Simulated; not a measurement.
Fm, configuration [Xe] 4f14 5d10 5f12 6s1.75 6p6 7s2 6d0.25 (fractional occupations, a model configuration).

Calculated with a radial shooting solver on a logarithmic mesh with Libxc functionals: scalar-relativistic Kohn-Sham, PBEsol, spin-polarised, spherical densities, point nucleus; open shells are filled with parallel spins first (spin-orbit coupling, left out, can overturn this in heavy ions).

Energy parts (eV):
| part | energy |
|---|---|
| total | -944916.98 |
| kinetic | 1161203.67 |
| electron-nucleus | -2438631.04 |
| Hartree | 347284.06 |
| exchange-correlation | -14773.68 |

Orbitals (lengths in bohr, moments of r in powers of bohr; <r^-3> diverges for s and p1/2; r(90%) holds 90 % of the orbital's charge):
orbital  occ.  eigenvalue (eV)  <r^-3>  r(90%)
1s up       1        -142950.3       -  0.0224
1s down     1        -142950.3       -  0.0224
2s up       1        -27621.69       -  0.0788
2s down     1        -27621.66       -  0.0788
2p up       3        -22141.94   68410  0.0789
2p down     3        -22141.91   68410  0.0789
3s up       1        -7153.600       -   0.191
3s down     1        -7153.307       -   0.191
3p up       3        -5663.412   17160   0.204
3p down     3        -5663.100   17160   0.204
3d up       5        -4547.039    1750   0.193
3d down     5        -4546.786    1750   0.193
4s up       1        -1907.307       -   0.399
4s down     1        -1907.096       -   0.399
4p up       3        -1423.048    4714   0.439
4p down     3        -1422.861    4714   0.439
4d up       5        -997.8616   445.3   0.464
4d down     5        -997.6532   445.3   0.464
4f up       7        -567.7451   102.7   0.467
4f down     7        -567.4434   102.7   0.467
5s up       1        -438.9030       -   0.797
5s down     1        -438.0257       -   0.797
5p up       3        -283.7554    1219   0.914
5p down     3        -282.6582    1221   0.913
5d up       5        -138.2689   96.52    1.08
5d down     5        -136.9939   96.80    1.08
5f up       7          -6.7272   11.45    1.79
5f down     5          -5.4543   11.35    1.82
6s up       1         -61.8554       -    1.77
6s down  0.75         -60.6084       -    1.78
6p up       3         -26.3098   179.5    2.33
6p down     3         -25.4011   175.9    2.34
6d up    0.25          -0.9615   3.172    6.29
6d down     0          -0.6899   2.786    6.74
7s up       1          -4.4427       -    5.54
7s down     1          -4.2283       -    5.61
7p up       0          -0.9518   7.664    9.52

The highest occupied level is 6d up at -0.962 eV. The density falls to 0.001 e/bohr^3 at r = 5.04 bohr. Summed over all electrons, <r^2> = 89.32 bohr^2, which gives a Langevin (diamagnetic) susceptibility term of -70.7 x 10^-6 cm^3/mol.

Run time: the run behind this took 0.47 s (wall time) on one thread (processor not recorded).
